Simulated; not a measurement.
Rf III, 102 electrons, occupied as [Rn] 5f14 6d1 7s1 (not the ground configuration).

All-electron calculation, scalar-relativistic Kohn-Sham, r2SCAN, spin-unpolarised, spherical densities, finite nucleus; meta-GGA in the generalised Kohn-Sham scheme; Fermi nuclear charge, rms radius 5.95 fm (estimated from 0.836 A^(1/3) + 0.57 fm). Program: a radial shooting solver on a logarithmic mesh with Libxc functionals.

Energy parts (hartree):
part                       energy
total                 -38464.8321
kinetic                48112.9670
electron-nucleus      -99955.3477
Hartree                13969.6365
exchange-correlation    -592.0879

Orbitals (lengths in bohr, moments of r in powers of bohr; <r^-3> diverges for s and p1/2; r(max) is where P^2 peaks):
orbital  occ.  eigenvalue (hartree)   <1/r>      <r^2>  <r^-3>    r(max)
1s          2             -5799.992   156.3  0.0001811       -  0.006350
2s          2             -1141.777   36.95   0.002659       -   0.03946
2p          6             -899.6727   28.36   0.002577   81720   0.03520
3s          2             -300.3217   13.41    0.01712       -    0.1129
3p          6             -234.7323   11.06    0.01948   20870    0.1190
3d         10             -188.3030   10.07    0.01647    2027   0.09809
4s          2             -82.64250   5.873    0.07708       -    0.2502
4p          6             -61.29032   4.971    0.09362    5852    0.2737
4d         10             -43.50662   4.470     0.1011   530.8    0.2762
4f         14             -26.02238   4.122    0.09410   123.2    0.2353
5s          2             -20.08595   2.726     0.3105       -    0.5064
5p          6             -13.20425   2.294     0.4050    1540    0.5701
5d         10              -6.98021   1.939     0.5382   119.6    0.6317
6s          2              -3.52126   1.170      1.462       -     1.049
6p          6              -1.88429  0.8958      2.349   243.7     1.280
5f         14              -1.28526   1.412      1.053   16.46    0.7399
7s          1              -0.70694  0.4352      9.297       -     2.590
6d          1              -0.62224  0.5588      5.969   8.583     1.817

The highest occupied level is 6d at -16.932 eV. The electron density at the nucleus is 1.95e+07 e/bohr^3 (large components only). Summed over all electrons, <r^2> = 58.84 bohr^2, which gives a Langevin (diamagnetic) susceptibility term of -46.6 x 10^-6 cm^3/mol.

The calculation behind this took 0.19 s of wall time on one thread (processor not recorded).
